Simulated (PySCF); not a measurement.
C7H11N.
Structure used (GFN2-xTB), in Å, numbered top down from 1:
```xyz
19
C7H11N angstrom
C     -3.327   -0.582    0.349
C     -2.127   -0.004    0.328
C     -0.899   -0.753    0.283
C      0.363   -0.277    0.226
C      1.464   -1.218    0.130
C      2.731   -0.904   -0.128
C      0.697    1.193    0.225
N      1.102    1.613   -1.115
H     -3.437   -1.654    0.339
H     -4.237   -0.007    0.375
H     -2.066    1.076    0.333
H     -1.031   -1.829    0.280
H      1.190   -2.258    0.265
H      3.042    0.109   -0.308
H      3.491   -1.664   -0.195
H      1.546    1.364    0.894
H     -0.153    1.772    0.618
H      1.283    2.612   -1.129
H      0.358    1.421   -1.777
```

Jobs on this species (19 atoms, 60 electrons) with PySCF (density fitting). Hardware of each: one thread of an Intel Xeon Platinum 8375C at 2.90 GHz, on a shared host. Times come from a shared host and carry two figures at best. Peak memory is the resident size of the whole Python process, interpreter and libraries included.

Question: Rank these jobs by wall time, shortest first.
A. B3LYP/STO-3G, damping 0.3 at the start, DIIS from the seventh cycle; spin–spin couplings from 19 perturbed nuclei, spin–dipole term for 1 of them; 51 basis functions
B. wB97X-D/6-31G-J; 1 singlet by full TDDFT, 5 Tamm–Dancoff triplets, polarisability; 140 basis functions
C. PBE0/def2-SVPD; 6 singlets by full TDDFT, 2 Tamm–Dancoff triplets, polarisability; 248 basis functions

Answer: A (16 s), B (29 s), C (61 s).

All jobs:

```json
{"level and settings": "B3LYP/STO-3G, damping 0.3 at the start, DIIS from the seventh cycle", "work": "spin–spin couplings from 19 perturbed nuclei, spin–dipole term for 1 of them", "basis functions": "51", "SCF cycles": "13", "wall time": "16 s", "peak memory": "0.54 GiB"}
{"level and settings": "wB97X-D/6-31G-J", "work": "1 singlet by full TDDFT, 5 Tamm–Dancoff triplets, polarisability", "basis functions": "140", "SCF cycles": "14", "wall time": "29 s", "peak memory": "0.76 GiB"}
{"level and settings": "PBE0/pcSseg-1", "work": "shieldings, charges and field gradients", "basis functions": "191", "SCF cycles": "14", "wall time": "46 s", "peak memory": "0.85 GiB"}
{"level and settings": "PBE0/def2-SVPD", "work": "6 singlets by full TDDFT, 2 Tamm–Dancoff triplets, polarisability", "basis functions": "248", "SCF cycles": "14", "wall time": "61 s", "peak memory": "0.97 GiB"}
```

Q: What do all jobs in the table cost together?

A: About 2.5 min; the longest takes about 40 % of that, and about 3.8 times as long as the shortest.
